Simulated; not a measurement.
Coupled-cluster diagnostics for GeC5.

Geometry of the singlet (PBE-D4/def2-SVP):

```
atom   x (Å)   y (Å)   z (Å)
 Ge1   0.284  -2.036  -1.018
  C2   0.133  -0.881   0.527
  C3  -0.155   1.040  -0.381
  C4  -0.036   0.333   1.067
  C5   0.006  -0.121  -1.028
  C6  -0.232   1.666   0.833
```

Correlated methods freeze 14 core orbitals; core or outer-core shells of Ge are correlated, in sets that lack core-valence functions. Another isomer (singlet) lies 0.74 eV lower at PBE0-D4/def2-TZVP; other spin states weren't run for this one.

(1) Estimate the CCSD(T) correlation energy, the shares of MP2 and (T), T1 and the reference's ⟨S²⟩ for: charge 0, singlet, own geometry in def2-TZVPP; and the rough time on 4 threads of Arm Neoverse V2 on a shared host.

Results:

(1) 
| state | basis | correlation (eV) | MP2 share (%) | (T) share (%) | T1 | ⟨S²⟩ (pure) | wall time | remarks |
| --- | --- | --- | --- | --- | --- | --- | --- | --- |
| charge 0, singlet, own geometry | def2-TZVPP | -28.241 | 95.8 | 6.8 | 0.022 | 0.00 (0.00) | 83 s | large T1, restricted SCF unstable |
Customary marks for T1 are 0.02 (closed shells), 0.045 (open shells) and about 0.05 (3d metals). T1 exceeds 0.02 in 1 of 1 rows and 0.045 in 0; the higher it lies, the less the single-reference result can be trusted.
